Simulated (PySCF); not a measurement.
Input of a run (PBE0-D3(BJ)/def2-SVP geometry optimisation, gas phase (PySCF 2.14.0)), started from GFN2-xTB:
```
{"job": {"xc": "PBE0", "basis": "def2-SVP", "d3": "d3bj", "grid": 2, "kind": "geom"}, "charge": 0, "multiplicity": 1}
F      3.904398     0.906404     0.314970
C      3.579457    -0.383474     0.070367
F      3.782580    -0.565463    -1.254931
F      4.505699    -1.128851     0.696890
Si     1.748524    -0.796946     0.582880
Si     0.487851     0.707614    -0.652665
N     -1.179500     0.412360    -0.213016
C     -1.756850    -0.806674     0.045567
C     -3.092983    -0.646154     0.238058
C     -3.366769     0.736118     0.092186
C     -2.184166     1.345751    -0.184498
H      1.684934    -2.229916     0.271661
H      1.793731    -0.676217     2.044249
H      0.718783     2.114689    -0.307795
H      0.618609     0.545940    -2.110575
H     -1.157773    -1.696228     0.072610
H     -3.806760    -1.414380     0.461120
H     -4.325866     1.205440     0.187480
H     -1.963703     2.379239    -0.362020
```

Output (energies in Eh, forces in Eh/bohr):
```
step   0  E = -1127.22044609  max force = 0.023259
step   1  E = -1127.22728133  max force = 0.004397
step   2  E = -1127.22763557  max force = 0.002188
step   3  E = -1127.22769667  max force = 0.002909
step   4  E = -1127.22768844  max force = 0.003051
step   5  E = -1127.22775419  max force = 0.002362
step   6  E = -1127.22775498  max force = 0.002506
step   7  E = -1127.22779201  max force = 0.000655
step   8  E = -1127.22780187  max force = 0.000490
step   9  E = -1127.22781399  max force = 0.000383
optimisation converged
```

Summarise the run.

The energy falls by 4.6 kcal/mol over 10 energy and gradient evaluations, the largest force component goes from 0.0233 to 3.8e-04 Eh/bohr, and the atoms move by 0.113 Å rms after alignment. Among the bonds, Si5–Si6 and Si6–N7 change most and about equally (+0.024 to +0.025 Å). Bonds longer at the end by more than 0.005 Å: 15 of 19; shorter: 4. Among the angles that change most is Si6–Si5–H13, from 119.6° to 111.6°. The energy rose by more than 1e-6 Eh at step 4. The first step brought 93 % of the lowering.

What are the final bond lengths?

F1–C2 1.343 Å, C2–F3 1.343 Å, C2–F4 1.337 Å, C2–Si5 1.937 Å, Si5–Si6 2.345 Å, Si6–N7 1.773 Å, N7–C8 1.382 Å, C8–C9 1.374 Å, C9–C10 1.424 Å, C10–C11 1.374 Å, N7–C11 1.381 Å, Si5–H12 1.491 Å, Si5–H13 1.490 Å, Si6–H14 1.489 Å, Si6–H15 1.492 Å, C8–H16 1.089 Å, C9–H17 1.088 Å, C10–H18 1.088 Å, C11–H19 1.089 Å. Numbering counts from 1 in the input's order; the species is `FC(F)(F)[SiH2][SiH2]n1cccc1`.

The run used 202 basis functions and 69 SCF cycles in all.

No PBE0-D3(BJ)/def2-SVP frequencies stand behind this structure, so it isn't proved a minimum. One conformer, not necessarily the lowest.

The values belong to the conformer `[F:1][C:2]([F:3])([F:4])[SiH2:5][SiH2:6][n:7]1[cH:8][cH:9][cH:10][cH:11]1`: F1–C2–Si5–Si6 57°, C2–Si5–Si6–N7 -178°, Si5–Si6–N7–C8 -42°.

Cost: the PBE0-D3(BJ)/def2-SVP geometry optimisation behind this (19 atoms in its input) needed 3.9 min (wall time) on one thread of Arm Neoverse V1, with a peak memory of 1 GiB. The host was shared, so the time is rough.
